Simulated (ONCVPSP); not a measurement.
Pu ONCV: all-electron and pseudo phase curves

Pu (Z = 94), optimised norm-conserving Vanderbilt (ONCV), made with ONCVPSP 4.0.1 (PBE, scalar-relativistic). Core [Xe] 4f14 5d10, reference 5f6 6s2 6p6 7s1.5 (charge +0.5). Waves: 6s+7s: rc 2.70 bohr, ncon 4, nbas 7, qcut 4.3 1/bohr, 3 projectors, debl 3.3 Ha; 6p: rc 2.90 bohr, ncon 5, nbas 8, qcut 4.1 1/bohr, 2 projectors, debl 2.8 Ha; d scattering state at 0.39 Ha: rc 3.05 bohr, ncon 5, nbas 10, qcut 3.2 1/bohr, 2 projectors, debl 1.5 Ha; 5f: rc 1.25 bohr, ncon 4, nbas 8, qcut 8.4 1/bohr, local. Local part: the f channel. Core correction: Teter function, fcfact 4, rcfact 1.1.

In the d channel the program set the typed energies aside and used 0.050, 1.550 Ha.

The phase is arctan(r·R′/R) of the radial function R(r), unwrapped; energies in Ha, scanned from -3 to 5 Ha. A pole is an energy at which the radial function vanishes at the test radius. The pseudo phase is shifted by a multiple of π to meet the all-electron one at the reference energy, and phase errors are pseudo minus all-electron; the curves can meet again beyond the range given. Levels narrower than the energy grid can be missing from the lists of poles.

Question: For each channel, where are the poles, and over which energies does the pseudopotential scatter like the atom?

Answer:

| channel | radius (bohr) | reference energy (Ha) | poles, all-electron | poles, pseudo | unbroken range about the reference energy with phases within 0.05 rad | phase error 1 Ha above the reference energy (rad) |
| --- | --- | --- | --- | --- | --- | --- |
| s | 2.75 | -0.23 | -1.86, 1.69 | -1.86, 1.69 | below 3.3 | -0.000 |
| p | 2.95 | -0.93 | -0.81, 2.15 | -0.81, 2.16 | below 3.7 | -0.010 |
| d | 3.10 | 0.05 | 0.31, 3.08 | 0.31, 3.04, 3.93 | below 3.6 | -0.000 |
| f | 1.27 | -0.18 | 2.46 | 2.72 | below 4.1 | +0.005 |

Note: no bound ghost flagged; GHOST(+) flagged for p at 49.5 eV, s at 96.2 eV, d at 103.6 eV.

Phases in the d channel:

```csv
E (Ha),all-electron,pseudo
-2.98,1.412,1.412
-2.54,1.395,1.395
-2.10,1.371,1.371
-1.66,1.335,1.335
-1.22,1.270,1.270
-0.78,1.109,1.108
-0.34,0.038,0.037
0.10,-1.425,-1.425
0.54,-1.678,-1.678
0.98,-1.962,-1.963
1.42,-3.591,-3.591
1.86,-4.442,-4.442
2.30,-4.599,-4.600
2.74,-4.672,-4.674
3.18,-4.724,-4.731
3.62,-4.774,-4.846
4.06,-4.847,-7.902
4.50,-5.029,-8.017
4.94,-6.573,-8.369
```

The phases are scanned on a grid, which can step over a narrow ghost, so a range of agreement may be shorter than given.

Timing: the ONCVPSP run behind this took 6.7 s on one thread (processor not recorded).
